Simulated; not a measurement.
Reaction (atomization): `O=C=N[Si](F)F`• → C• + 2 F• + N• + O• + Si•

Program: an electronic-structure code. Geometries: PBE0-D4/def2-TZVP. ΔE: electronic, gas phase. CCSD(T)/CBS is the MP2 limit (def2-TZVPP, def2-QZVPP) plus CCSD(T) − MP2 in def2-TZVPP, frozen cores. This one scheme is used for every species, atoms too. For atomizations the MP2-based limit and the directly extrapolated one differ by several kJ/mol either way, and by 10 to 25 for some Ge, Se and Sn compounds, so smaller differences from it don't rank the levels. Functionals use def2-TZVPP. B3LYP here is the variant with VWN-RPA as its local correlation; programs differ in this. HSE06 is defined as in plane-wave codes. Open shells (•) are unrestricted, without spin–orbit coupling. Spin–orbit coupling would lower the free atoms: a little for C, F, O, Si. Each species was taken in one conformer, which may not be the lowest.

`O=C=N[Si](F)F`•:

```xyz
6

O     1.726   -1.804   -1.256
C     1.045   -1.074   -0.667
N     0.362   -0.332   -0.013
Si   -0.863    0.834    0.093
F    -0.263    2.112    0.814
F    -2.007    0.264    1.029
```

```json
{"level": "LDA (SPW92)", "ΔE (kcal/mol)": "824.5", "difference from CCSD(T)/CBS": "138.6"}
{"level": "PBE-D4", "ΔE (kcal/mol)": "724.5", "difference from CCSD(T)/CBS": "38.6"}
{"level": "revPBE-D4", "ΔE (kcal/mol)": "696.9", "difference from CCSD(T)/CBS": "11.0"}
{"level": "BLYP-D4", "ΔE (kcal/mol)": "703.4", "difference from CCSD(T)/CBS": "17.5"}
{"level": "r2SCAN-D4", "ΔE (kcal/mol)": "697.2", "difference from CCSD(T)/CBS": "11.3"}
{"level": "B97M-V", "ΔE (kcal/mol)": "691.5", "difference from CCSD(T)/CBS": "5.6"}
{"level": "PBE0-D4", "ΔE (kcal/mol)": "690.2", "difference from CCSD(T)/CBS": "4.3"}
{"level": "B3LYP-D4", "ΔE (kcal/mol)": "687.9", "difference from CCSD(T)/CBS": "2.0"}
{"level": "r2SCANh-D4", "ΔE (kcal/mol)": "685.3", "difference from CCSD(T)/CBS": "-0.6"}
{"level": "BHLYP-D4", "ΔE (kcal/mol)": "645.1", "difference from CCSD(T)/CBS": "-40.8"}
{"level": "CAM-B3LYP-D4", "ΔE (kcal/mol)": "693.0", "difference from CCSD(T)/CBS": "7.1"}
{"level": "ωB97X-V", "ΔE (kcal/mol)": "689.8", "difference from CCSD(T)/CBS": "3.9"}
{"level": "B2PLYP", "ΔE (kcal/mol)": "685.1", "difference from CCSD(T)/CBS": "-0.8"}
{"level": "PBE", "ΔE (kcal/mol)": "721.4", "difference from CCSD(T)/CBS": "35.5"}
{"level": "revPBE", "ΔE (kcal/mol)": "687.0", "difference from CCSD(T)/CBS": "1.1"}
{"level": "BLYP", "ΔE (kcal/mol)": "696.3", "difference from CCSD(T)/CBS": "10.4"}
{"level": "r2SCAN", "ΔE (kcal/mol)": "696.4", "difference from CCSD(T)/CBS": "10.5"}
{"level": "PBE0", "ΔE (kcal/mol)": "687.5", "difference from CCSD(T)/CBS": "1.6"}
{"level": "B3LYP", "ΔE (kcal/mol)": "682.8", "difference from CCSD(T)/CBS": "-3.1"}
{"level": "r2SCANh", "ΔE (kcal/mol)": "684.5", "difference from CCSD(T)/CBS": "-1.4"}
{"level": "r2SCAN0", "ΔE (kcal/mol)": "667.3", "difference from CCSD(T)/CBS": "-18.6"}
{"level": "HSE06", "ΔE (kcal/mol)": "688.5", "difference from CCSD(T)/CBS": "2.6"}
{"level": "BHLYP", "ΔE (kcal/mol)": "641.2", "difference from CCSD(T)/CBS": "-44.7"}
{"level": "CAM-B3LYP", "ΔE (kcal/mol)": "690.3", "difference from CCSD(T)/CBS": "4.4"}
{"level": "LC-ωPBE", "ΔE (kcal/mol)": "693.4", "difference from CCSD(T)/CBS": "7.5"}
{"level": "RPA@PBE/def2-TZVPP", "ΔE (kcal/mol)": "617.7", "difference from CCSD(T)/CBS": "-68.2"}
{"level": "HF/def2-SVP", "ΔE (kcal/mol)": "447.7", "difference from CCSD(T)/CBS": "-238.2"}
{"level": "MP2/def2-SVP", "ΔE (kcal/mol)": "666.9", "difference from CCSD(T)/CBS": "-19.0"}
{"level": "CCSD/def2-SVP", "ΔE (kcal/mol)": "613.8", "difference from CCSD(T)/CBS": "-72.1"}
{"level": "CCSD(T)/def2-SVP", "ΔE (kcal/mol)": "626.7", "difference from CCSD(T)/CBS": "-59.2"}
{"level": "HF/def2-TZVPP", "ΔE (kcal/mol)": "459.9", "difference from CCSD(T)/CBS": "-226.0"}
{"level": "MP2/def2-TZVPP", "ΔE (kcal/mol)": "704.0", "difference from CCSD(T)/CBS": "18.1"}
{"level": "SCS-MP2/def2-TZVPP", "ΔE (kcal/mol)": "684.9", "difference from CCSD(T)/CBS": "-1.0"}
{"level": "CCSD/def2-TZVPP", "ΔE (kcal/mol)": "641.8", "difference from CCSD(T)/CBS": "-44.1"}
{"level": "CCSD(T)/def2-TZVPP", "ΔE (kcal/mol)": "660.3", "difference from CCSD(T)/CBS": "-25.6"}
{"level": "HF/def2-QZVPP", "ΔE (kcal/mol)": "462.9", "difference from CCSD(T)/CBS": "-223.0"}
{"level": "MP2/def2-QZVPP", "ΔE (kcal/mol)": "719.7", "difference from CCSD(T)/CBS": "33.8"}
{"level": "SCS-MP2/def2-QZVPP", "ΔE (kcal/mol)": "702.1", "difference from CCSD(T)/CBS": "16.2"}
{"level": "MP2/CBS(def2)", "ΔE (kcal/mol)": "729.5", "difference from CCSD(T)/CBS": "43.6"}
{"level": "CCSD/CBS(def2)", "ΔE (kcal/mol)": "667.3", "difference from CCSD(T)/CBS": "-18.6"}
{"level": "CCSD(T)/CBS", "ΔE (kcal/mol)": "685.9", "difference from CCSD(T)/CBS": "0"}
```

Largest T1 diagnostic among the species: 0.016.

The D4 term adds +5.2 kcal/mol with B3LYP and +2.7 kcal/mol with PBE0; it sums over pairs of atoms, weighted by their polarisabilities, and B3LYP, whose exchange is more repulsive, gets the larger term. In def2-TZVPP, CCSD(T) changes the Hartree–Fock value by +200.5 kcal/mol (the triples alone add +18.6 kcal/mol) and MP2 changes it by +244.1 kcal/mol; breaking electron pairs costs correlation energy, which Hartree–Fock lacks. At CCSD(T), def2-SVP lies −59.2 kcal/mol from the extrapolated value and def2-TZVPP −25.6 kcal/mol: correlation converges slowly with the basis, and small sets miss more of it in the bonded molecule than in its fragments.

Wall times of runs on species here (6 atoms): BLYP-D4/def2-TZVPP single point, 1.9 s; LC-wPBE/def2-TZVPP single point, 2.5 s; BHLYP-D4/def2-TZVPP single point, 3.4 s; B97M-V/def2-TZVPP single point, 7 s; MP2/def2-QZVPP single point, 14 s; CCSD(T)/def2-TZVPP single point, 4.6 min. They ran on 4 threads of Arm Neoverse V2. The hosts were shared with other jobs. The program was a development build.
